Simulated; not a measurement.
The numbers below are computed, except where a source is named.
All-electron atom: Cn I in [Rn] 5f14 6d9.5 7s2 7p0.5 (fractional occupations, a model configuration).

Code: a radial shooting solver on a logarithmic mesh with Libxc functionals. Model: Dirac Kohn-Sham, PBE, spin-unpolarised, spherical densities, point nucleus; open shells fill j = l - 1/2 first.

Energy parts (eV):
part                       energy
total                 -1293203.68
kinetic                1894894.64
electron-nucleus      -3629122.94
Hartree                 460249.71
exchange-correlation    -19225.09

Orbitals (lengths in bohr, moments of r in powers of bohr; <r^-3> diverges for s and p1/2):
orbital  occ.  eigenvalue (eV)  <r^-3>       <r>  small-component weight
1s1/2       2        -192964.3       -  0.009718                2.09e-01
2s1/2       2        -39215.01       -   0.03995                5.16e-02
2p1/2       2        -37961.19       -   0.03114                5.17e-02
2p3/2       4        -27052.98   74070   0.04462                3.88e-02
3s1/2       2        -10489.23       -    0.1062                1.81e-02
3p1/2       2        -9938.622       -   0.09848                1.80e-02
3p3/2       4        -7300.193   20130    0.1225                1.42e-02
3d3/2       4        -6536.404    3648    0.1044                1.41e-02
3d5/2       6        -6089.068    2427    0.1109                1.33e-02
4s1/2       2        -2989.164       -    0.2281                7.03e-03
4p1/2       2        -2731.688       -    0.2243                6.91e-03
4p3/2       4        -1980.528    5903    0.2682                5.44e-03
4d3/2       4        -1609.403    1046    0.2596                5.20e-03
4d5/2       6        -1489.056   670.5    0.2711                4.90e-03
4f5/2       6        -1002.012   182.4    0.2504                4.55e-03
4f7/2       8        -966.6361   165.1    0.2558                4.43e-03
5s1/2       2        -771.4156       -    0.4519                2.66e-03
5p1/2       2        -659.0343       -    0.4606                2.53e-03
5p3/2       4        -444.4643    1678    0.5468                1.93e-03
5d3/2       4        -289.1834   268.4    0.5785                1.69e-03
5d5/2       6        -259.0645   168.3    0.6042                1.57e-03
6s1/2       2        -137.6427       -    0.9257                7.87e-04
6p1/2       2         -97.9547       -    0.9924                6.84e-04
5f5/2       6         -76.3785   33.68    0.7033                1.14e-03
5f7/2       8         -70.0718   29.92    0.7203                1.09e-03
6p3/2       4         -53.7207   320.2     1.231                4.50e-04
6d3/2       4         -11.2188   30.62     1.650                2.50e-04
7s1/2       2         -10.2544       -     2.411                1.12e-04
6d5/2     5.5          -7.9763   17.29     1.800                2.10e-04
7p1/2     0.5          -3.2208       -     3.242                5.87e-05
7p3/2       0          -0.8801   11.51     5.130                2.03e-05

The highest occupied level is 7p1/2 at -3.221 eV. The density falls to 0.001 e/bohr^3 at r = 4.40 bohr.

The run behind this took 0.35 s (wall time) on one thread (processor not recorded).
